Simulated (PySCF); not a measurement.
PySCF job for C₆H₁₀, SMILES C=CCCC=C, PBE/def2-TZVP. Coordinates come from a B3LYP-D3(BJ)/def2-SVP optimisation. The values are those of a single conformer.

```python
import numpy as np
from pyscf import gto, scf, dft, lo
from pyscf.data import radii
from pyscf.prop.polarizability import rks as pol

mol = gto.M(
    atom='''
    C     2.60049040   -0.59824521    0.24066763
    C     1.27717312   -0.60398709    0.05911152
    C     0.52013086    0.39750672   -0.76881927
    C    -0.54707472    1.17207590    0.02057705
    C    -1.77464590    0.40652340    0.43882343
    C    -2.12629533   -0.82857098    0.07009856
    H     3.23954859    0.15740394   -0.22937001
    H     3.09718048   -1.34836123    0.86235961
    H     0.67793681   -1.37546001    0.55650944
    H     1.23292034    1.11523947   -1.20603406
    H     0.03446505   -0.11222448   -1.62123287
    H    -0.88088229    2.03902894   -0.58063885
    H    -0.08143391    1.61387041    0.92050947
    H    -2.44910495    0.95798277    1.10664458
    H    -3.05895722   -1.27739362    0.42176532
    H    -1.51034352   -1.44190250   -0.59326618
    ''',
    basis='def2-TZVP',
    charge=0,
    spin=0,
    max_memory=1600,
    verbose=4,
)
mf = dft.RKS(mol, xc='pbe').density_fit(auxbasis='def2-universal-jkfit')
mf.grids.level = 3
mf.conv_tol = 1e-10
mf.max_cycle = 100
mf.kernel()
mf.analyze()

# [left out here: the lines that compute and print the populations, bond orders and multipoles]
```

Output:

```
[...]
MO #238 energy= 4.89278415986846   occ= 0
MO #239 energy= 4.9953092797089    occ= 0
MO #240 energy= 5.03073018412496   occ= 0
MO #241 energy= 21.8015948032716   occ= 0
MO #242 energy= 21.860706378115    occ= 0
MO #243 energy= 22.1924505611816   occ= 0
MO #244 energy= 22.2118590374169   occ= 0
MO #245 energy= 22.392036587217    occ= 0
MO #246 energy= 22.4055520623001   occ= 0
 ** Mulliken pop on meta-lowdin orthogonal AOs  **
 ** Mulliken pop  **
pop of  0 C 1s            1.99985
pop of  0 C 2s            1.02900
pop of  0 C 3s            0.00362
pop of  0 C 4s            0.00045
pop of  0 C 5s            0.00005
pop of  0 C 2px           1.07333
pop of  0 C 2py           1.08565
pop of  0 C 2pz           1.06306
pop of  0 C 3px           0.00506
pop of  0 C 3py           0.00359
pop of  0 C 3pz           0.00371
pop of  0 C 4px           0.00102
pop of  0 C 4py           0.00044
pop of  0 C 4pz           0.00065
pop of  0 C 3dxy          0.00059
pop of  0 C 3dyz          0.00150
pop of  0 C 3dz^2         0.00067
pop of  0 C 3dxz          0.00060
pop of  0 C 3dx2-y2       0.00158
pop of  0 C 4dxy          0.00038
pop of  0 C 4dyz          0.00004
pop of  0 C 4dz^2         0.00003
pop of  0 C 4dxz          0.00023
pop of  0 C 4dx2-y2       0.00003
pop of  0 C 4f-3          0.00015
pop of  0 C 4f-2          0.00056
pop of  0 C 4f-1          0.00017
pop of  0 C 4f+0          0.00033
pop of  0 C 4f+1          0.00025
pop of  0 C 4f+2          0.00015
pop of  0 C 4f+3          0.00064
pop of  1 C 1s            1.99985
pop of  1 C 2s            0.99662
pop of  1 C 3s            0.00341
pop of  1 C 4s            0.00023
pop of  1 C 5s            0.00006
pop of  1 C 2px           1.06068
pop of  1 C 2py           1.02444
pop of  1 C 2pz           0.99482
pop of  1 C 3px           0.00389
pop of  1 C 3py           0.00316
pop of  1 C 3pz           0.00319
pop of  1 C 4px           0.00100
pop of  1 C 4py           0.00044
pop of  1 C 4pz           0.00054
pop of  1 C 3dxy          0.00072
pop of  1 C 3dyz          0.00113
pop of  1 C 3dz^2         0.00075
pop of  1 C 3dxz          0.00070
pop of  1 C 3dx2-y2       0.00128
pop of  1 C 4dxy          0.00037
pop of  1 C 4dyz          0.00009
pop of  1 C 4dz^2         0.00009
pop of  1 C 4dxz          0.00025
pop of  1 C 4dx2-y2       0.00024
pop of  1 C 4f-3          0.00014
pop of  1 C 4f-2          0.00045
pop of  1 C 4f-1          0.00016
pop of  1 C 4f+0          0.00031
pop of  1 C 4f+1          0.00028
pop of  1 C 4f+2          0.00017
pop of  1 C 4f+3          0.00066
pop of  2 C 1s            1.99985
pop of  2 C 2s            1.00570
pop of  2 C 3s            0.00216
pop of  2 C 4s            0.00050
pop of  2 C 5s            0.00002
pop of  2 C 2px           1.06054
pop of  2 C 2py           1.05816
pop of  2 C 2pz           1.06407
pop of  2 C 3px           0.00257
pop of  2 C 3py           0.00217
pop of  2 C 3pz           0.00228
pop of  2 C 4px           0.00044
pop of  2 C 4py           0.00033
pop of  2 C 4pz           0.00048
pop of  2 C 3dxy          0.00102
pop of  2 C 3dyz          0.00104
pop of  2 C 3dz^2         0.00039
pop of  2 C 3dxz          0.00098
pop of  2 C 3dx2-y2       0.00022
pop of  2 C 4dxy          0.00029
pop of  2 C 4dyz          0.00026
pop of  2 C 4dz^2         0.00014
pop of  2 C 4dxz          0.00017
pop of  2 C 4dx2-y2       0.00024
pop of  2 C 4f-3          0.00011
pop of  2 C 4f-2          0.00122
pop of  2 C 4f-1          0.00017
pop of  2 C 4f+0          0.00004
pop of  2 C 4f+1          0.00013
pop of  2 C 4f+2          0.00003
pop of  2 C 4f+3          0.00011
pop of  3 C 1s            1.99985
pop of  3 C 2s            1.01016
pop of  3 C 3s            0.00219
pop of  3 C 4s            0.00067
pop of  3 C 5s            0.00004
pop of  3 C 2px           1.01947
pop of  3 C 2py           1.06971
pop of  3 C 2pz           1.08668
pop of  3 C 3px           0.00243
pop of  3 C 3py           0.00237
pop of  3 C 3pz           0.00224
pop of  3 C 4px           0.00041
pop of  3 C 4py           0.00055
pop of  3 C 4pz           0.00028
pop of  3 C 3dxy          0.00095
pop of  3 C 3dyz          0.00104
pop of  3 C 3dz^2         0.00051
pop of  3 C 3dxz          0.00081
pop of  3 C 3dx2-y2       0.00039
pop of  3 C 4dxy          0.00020
pop of  3 C 4dyz          0.00015
pop of  3 C 4dz^2         0.00013
pop of  3 C 4dxz          0.00028
pop of  3 C 4dx2-y2       0.00025
pop of  3 C 4f-3          0.00024
pop of  3 C 4f-2          0.00082
pop of  3 C 4f-1          0.00022
pop of  3 C 4f+0          0.00011
pop of  3 C 4f+1          0.00024
pop of  3 C 4f+2          0.00012
pop of  3 C 4f+3          0.00007
pop of  4 C 1s            1.99985
pop of  4 C 2s            0.99808
pop of  4 C 3s            0.00346
pop of  4 C 4s            0.00030
pop of  4 C 5s            0.00006
pop of  4 C 2px           1.01662
pop of  4 C 2py           1.04787
pop of  4 C 2pz           1.01356
pop of  4 C 3px           0.00325
pop of  4 C 3py           0.00402
pop of  4 C 3pz           0.00295
pop of  4 C 4px           0.00044
pop of  4 C 4py           0.00078
pop of  4 C 4pz           0.00053
pop of  4 C 3dxy          0.00069
pop of  4 C 3dyz          0.00133
pop of  4 C 3dz^2         0.00050
pop of  4 C 3dxz          0.00103
pop of  4 C 3dx2-y2       0.00110
pop of  4 C 4dxy          0.00039
pop of  4 C 4dyz          0.00015
pop of  4 C 4dz^2         0.00011
pop of  4 C 4dxz          0.00014
pop of  4 C 4dx2-y2       0.00018
pop of  4 C 4f-3          0.00043
pop of  4 C 4f-2          0.00048
pop of  4 C 4f-1          0.00024
pop of  4 C 4f+0          0.00030
pop of  4 C 4f+1          0.00022
pop of  4 C 4f+2          0.00018
pop of  4 C 4f+3          0.00033
pop of  5 C 1s            1.99985
pop of  5 C 2s            1.02547
pop of  5 C 3s            0.00348
pop of  5 C 4s            0.00048
pop of  5 C 5s            0.00006
pop of  5 C 2px           1.09648
pop of  5 C 2py           1.07420
pop of  5 C 2pz           1.06445
pop of  5 C 3px           0.00307
pop of  5 C 3py           0.00492
pop of  5 C 3pz           0.00396
pop of  5 C 4px           0.00049
pop of  5 C 4py           0.00094
pop of  5 C 4pz           0.00066
pop of  5 C 3dxy          0.00091
pop of  5 C 3dyz          0.00093
pop of  5 C 3dz^2         0.00066
pop of  5 C 3dxz          0.00121
pop of  5 C 3dx2-y2       0.00113
pop of  5 C 4dxy          0.00032
pop of  5 C 4dyz          0.00021
pop of  5 C 4dz^2         0.00006
pop of  5 C 4dxz          0.00003
pop of  5 C 4dx2-y2       0.00011
pop of  5 C 4f-3          0.00048
pop of  5 C 4f-2          0.00052
pop of  5 C 4f-1          0.00023
pop of  5 C 4f+0          0.00032
pop of  5 C 4f+1          0.00019
pop of  5 C 4f+2          0.00020
pop of  5 C 4f+3          0.00027
pop of  6 H 1s            0.87923
pop of  6 H 2s            0.00433
pop of  6 H 3s            0.00247
pop of  6 H 2px           0.00027
pop of  6 H 2py           0.00041
pop of  6 H 2pz           0.00029
pop of  7 H 1s            0.87003
pop of  7 H 2s            0.00464
pop of  7 H 3s            0.00255
pop of  7 H 2px           0.00016
pop of  7 H 2py           0.00042
pop of  7 H 2pz           0.00038
pop of  8 H 1s            0.87626
pop of  8 H 2s            0.00435
pop of  8 H 3s            0.00264
pop of  8 H 2px           0.00029
pop of  8 H 2py           0.00045
pop of  8 H 2pz           0.00033
pop of  9 H 1s            0.88103
pop of  9 H 2s            0.00363
pop of  9 H 3s            0.00238
pop of  9 H 2px           0.00027
pop of  9 H 2py           0.00028
pop of  9 H 2pz           0.00016
pop of  10 H 1s           0.87703
pop of  10 H 2s           0.00357
pop of  10 H 3s           0.00244
pop of  10 H 2px          0.00017
pop of  10 H 2py          0.00023
pop of  10 H 2pz          0.00045
pop of  11 H 1s           0.86982
pop of  11 H 2s           0.00372
pop of  11 H 3s           0.00247
pop of  11 H 2px          0.00020
pop of  11 H 2py          0.00041
pop of  11 H 2pz          0.00022
pop of  12 H 1s           0.87330
pop of  12 H 2s           0.00388
pop of  12 H 3s           0.00253
pop of  12 H 2px          0.00022
pop of  12 H 2py          0.00016
pop of  12 H 2pz          0.00042
pop of  13 H 1s           0.87812
pop of  13 H 2s           0.00455
pop of  13 H 3s           0.00257
pop of  13 H 2px          0.00037
pop of  13 H 2py          0.00023
pop of  13 H 2pz          0.00038
pop of  14 H 1s           0.86863
pop of  14 H 2s           0.00462
pop of  14 H 3s           0.00256
pop of  14 H 2px          0.00055
pop of  14 H 2py          0.00017
pop of  14 H 2pz          0.00024
pop of  15 H 1s           0.87850
pop of  15 H 2s           0.00386
pop of  15 H 3s           0.00241
pop of  15 H 2px          0.00027
pop of  15 H 2py          0.00032
pop of  15 H 2pz          0.00044
 [note: PySCF takes these on meta-Lowdin orbitals]
 ** Mulliken atomic charges  **
charge of    0C =     -0.27737
charge of    1C =     -0.10013
charge of    2C =     -0.20582
charge of    3C =     -0.20356
charge of    4C =     -0.09957
charge of    5C =     -0.28627
charge of    6H =      0.11299
charge of    7H =      0.12181
charge of    8H =      0.11569
charge of    9H =      0.11225
charge of   10H =      0.11610
charge of   11H =      0.12317
charge of   12H =      0.11949
charge of   13H =      0.11378
charge of   14H =      0.12323
charge of   15H =      0.11420
Dipole moment(X, Y, Z, Debye): -0.16594,  0.53697, -0.09023
Mulliken charges [-0.2681 -0.124  -0.1629 -0.1051 -0.1405 -0.2793  0.1038  0.114   0.1141
  0.0965  0.1108  0.1055  0.106   0.0988  0.114   0.1163] spin [0. 0. 0. 0. 0. 0. 0. 0. 0. 0. 0. 0. 0. 0. 0. 0.]
lowdin charges [-0.2231 -0.2043 -0.2545 -0.2551 -0.2051 -0.2291  0.1213  0.1228  0.1446
  0.1446  0.1478  0.1514  0.1507  0.1426  0.1236  0.1217] spin [0. 0. 0. 0. 0. 0. 0. 0. 0. 0. 0. 0. 0. 0. 0. 0.]
meta_lowdin charges [-0.2774 -0.1001 -0.2058 -0.2036 -0.0996 -0.2863  0.113   0.1218  0.1157
  0.1122  0.1161  0.1232  0.1195  0.1138  0.1232  0.1142] spin [0. 0. 0. 0. 0. 0. 0. 0. 0. 0. 0. 0. 0. 0. 0. 0.]
IAO charges [-0.3306 -0.1299 -0.2651 -0.2655 -0.1301 -0.3393  0.1409  0.1508  0.1447
  0.1417  0.1443  0.1525  0.1491  0.1436  0.1524  0.1404] spin [0. 0. 0. 0. 0. 0. 0. 0. 0. 0. 0. 0. 0. 0. 0. 0.]
bond order C1-C2: Mayer 1.974, Wiberg (Lowdin) 2.187
bond order C1-C3: Mayer 0.036, Wiberg (Lowdin) 0.235
bond order C2-C3: Mayer 1.006, Wiberg (Lowdin) 1.235
bond order C2-C4: Mayer 0.009, Wiberg (Lowdin) 0.147
bond order C3-C4: Mayer 0.994, Wiberg (Lowdin) 1.198
bond order C3-C5: Mayer -0.004, Wiberg (Lowdin) 0.132
bond order C4-C5: Mayer 1.033, Wiberg (Lowdin) 1.249
bond order C4-C6: Mayer 0.015, Wiberg (Lowdin) 0.221
bond order C5-C6: Mayer 1.953, Wiberg (Lowdin) 2.181
bond order C1-H7: Mayer 0.949, Wiberg (Lowdin) 0.888
bond order C2-H7: Mayer 0.011, Wiberg (Lowdin) 0.116
bond order C1-H8: Mayer 0.950, Wiberg (Lowdin) 0.893
bond order C2-H8: Mayer 0.014, Wiberg (Lowdin) 0.120
bond order C1-H9: Mayer 0.013, Wiberg (Lowdin) 0.115
bond order C2-H9: Mayer 0.936, Wiberg (Lowdin) 0.821
bond order C3-H10: Mayer 0.942, Wiberg (Lowdin) 0.831
bond order C3-H11: Mayer 0.948, Wiberg (Lowdin) 0.823
bond order C4-H12: Mayer 0.919, Wiberg (Lowdin) 0.821
bond order C4-H13: Mayer 0.932, Wiberg (Lowdin) 0.825
bond order C5-H14: Mayer 0.946, Wiberg (Lowdin) 0.825
bond order C6-H14: Mayer 0.009, Wiberg (Lowdin) 0.116
bond order C5-H15: Mayer 0.015, Wiberg (Lowdin) 0.123
bond order C6-H15: Mayer 0.950, Wiberg (Lowdin) 0.889
bond order C5-H16: Mayer 0.006, Wiberg (Lowdin) 0.113
bond order C6-H16: Mayer 0.948, Wiberg (Lowdin) 0.884
dipole / D [-0.1659  0.537  -0.0902] traceless quadrupole (Buckingham) / D A [[-0.2641  0.7615 -1.2332]
 [ 0.7615  1.9146 -0.6872]
 [-1.2332 -0.6872 -1.6505]]
ESP charges [-0.5601 -0.0464  0.0115 -0.0364 -0.0368 -0.5269  0.2073  0.203   0.1208
  0.0403  0.0433  0.0408  0.055   0.0969  0.192   0.1956]
Isotropic polarizability 74.8495105211
Polarizability anisotropy 29.7109750679
 [note: both in bohr³; this anisotropy is taken from the diagonal elements only, so it depends on the axes and lies slightly below the rotation-invariant value]
```

Self-consistency was reached.

Cost: about 2.6 core-minutes (a rough figure).
